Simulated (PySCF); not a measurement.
# Two-dimensional NMR puzzle

Compound of formula C$_{5}$H$_{7}$ClO$_{3}$Si. Correlations simulated from computed shifts and the bond graph:

HSQC (one-bond C–H):
| δH | δC |
| --- | --- |
| 7.55 | 150.7 |
| 6.59 | 118.5 |
| 0.18 | 0.9 |

COSY cross peaks (H two or three bonds apart, from the bond graph; peaks can be absent where the dihedral angle is near 90°):
| δH | δH |
| --- | --- |
| 7.55 | 6.59 |

HMBC (two and three bonds, from the bond graph):
| δH | δC |
| --- | --- |
| 7.55 | 159.4, 136.4, 118.5 |
| 6.59 | 159.4, 150.7, 136.4 |
| 0.18 | 159.4 |

Carbons without hydrogens: δ 159.4, 136.4.

PySCF 2.14.0 with density-fitted response routines calculation with geometry: GFN2-xTB and σ from GIAO-PBE0/pcSseg-1; no solvent model, fast rotation and ring inversion assumed for equivalent nuclei, relativity neglected, one computed conformer.

References, each an isolated molecule treated in the same way: TMS for ¹H (σ = 31.72 ppm), ¹³C (σ = 186.93 ppm).

Exchangeable hydrogens are left out of these lists.

Work out the connectivity.

## Answers

SMILES C[Si](O)(O)c1occc1Cl.

Structure with atom numbers: `[CH3:1][Si:2]([OH:3])([OH:4])[c:5]1[o:6][cH:7][cH:8][c:9]1[Cl:10]`. Hydrogens are named by the atom that carries them.

1. δC 159.4 is C5, a substituted aromatic carbon next to the ring oxygen.
2. δC 150.7 is C7, an aromatic CH next to the ring oxygen (δH 7.55).
3. δC 136.4 is C9, an aromatic carbon bearing chlorine.
4. δC 118.5 is C8, an aromatic CH (δH 6.59).
5. δC 0.9 is C1, a methyl carbon bonded to Si (δH 0.18).
6. HMBC from δH 7.55 reaches the proton-free carbons C5, C9.
7. HMBC from δH 6.59 reaches the proton-free carbons C5, C9.
8. HMBC from δH 0.18 reaches the proton-free carbon C5.
9. COSY links 7.55–6.59.

This is the structure that produced the data.

OH and NH positions are those of a molecule without intermolecular hydrogen bonds; in solution they move with solvent, concentration and temperature, and exchange usually removes their couplings. Carbons that carry Cl, above all several Cl atoms, come out too deshielded, partly because spin–orbit coupling is missing. Shifts are as computed. Against solution values, carbons near 30 ppm lie about +3 ppm off and those near 130 ppm about +5 ppm; carbons on Cl a further +6 ppm. Of 1211 compounds with measured shifts, 218 miss one by over three times the rms of a fit or turn the order of signals round; such compounds aren't used in these exercises.

Run time: the PBE0/pcSseg-1 NMR shielding run behind this (17 atoms in its input) took 80 s on one thread of Arm Neoverse N1, with a peak memory of 0.9 GiB. The host was shared with other jobs.
